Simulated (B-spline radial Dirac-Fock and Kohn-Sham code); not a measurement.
# Dipole and non-dipole photoemission parameters of Md 7s

System: neutral mendelevium, configuration 1s2 2s2 2p6 3s2 3p6 3d10 4s2 4p6 4d10 4f14 5s2 5p6 5d10 5f13 6s2 6p6 7s2; threshold 5.70 eV (orbital energy of the model). Model: Dirac-Hartree-Slater photoionisation with a Latter tail; cross sections with all multipoles, angular parameters from the dipole term and its interference with E2. Program: an atomic code on a B-spline grid.

The run's input, task.json:

```json
{"items": [{
  "Z": 101,
  "q": 0,
  "cfg": [[1, 0, 2], [2, 0, 2], [2, 1, 6], [3, 0, 2], [3, 1, 6], [3, 2, 10], [4, 0, 2], [4, 1, 6], [4, 2, 10], [4, 3, 14], [5, 0, 2], [5, 1, 6], [5, 2, 10], [5, 3, 13], [6, 0, 2], [6, 1, 6], [7, 0, 2]],
  "A": 258,
  "rrms": 5.8921,
  "do": "xps",
  "hv": [57.7, 100, 156.0, 193.0, 222.0, 300, 367.0, 394.0, 400, 800, 807.0, 832.0, 955.0, 1070.0, 1410.0, 1486.9, 2750.0, 3250.0, 4040.0, 5490.0, 5540.0, 6000, 7700.0, 8620.0, 9630.0, 11700.0, 12000, 13400.0, 13700.0, 15000]
}]}
```

Run with: `python xray2_run.py task.json out`

For linearly polarised light dσ/dΩ = σ/(4π) [1 + β P₂(cos θ) + (δ + γ cos²θ) sin θ cos φ], with θ from the polarisation vector and φ the angle between the beam and the projection of the electron momentum on the plane normal to the polarisation.

```
hν (eV)   σ (kb)       β       γ
   57.7     26.5  -0.725   0.036
    100     9.24  -0.725  -0.055
    156     4.52  -0.376  -0.041
    193     3.30  -0.162  -0.003
    222     2.71  -0.016   0.031
    300     1.79   0.290   0.127
    367     1.36   0.481   0.203
    394     1.24   0.544   0.232
    400     1.22   0.558   0.238
    800    0.473   1.054   0.526
    807    0.468   1.059   0.529
    832    0.448   1.076   0.541
    955    0.368   1.147   0.589
   1070    0.312   1.201   0.623
   1410    0.208   1.315   0.692
 1486.9    0.192   1.335   0.702
   2750   0.0734   1.509   0.707
   3250   0.0561   1.545   0.670
   4040   0.0394   1.588   0.599
   5490   0.0236   1.639   0.455
   5540   0.0232   1.640   0.450
   6000   0.0203   1.652   0.404
   7700   0.0131   1.684   0.245
   8620        ?       ?       ?
   9630  0.00880   1.708   0.097
  11700  0.00620   1.727  -0.024
  12000  0.00592   1.729  -0.038
  13400  0.00483   1.739  -0.098
  13700  0.00463   1.741  -0.109
  15000  0.00391   1.747  -0.149
```

Q: Give the values at 8620 eV.

A: σ = 0.0107 kb, β = 1.697, γ = 0.170.

Values without a named source are computed, but for edge energies of neutral atoms, which are taken from tables.
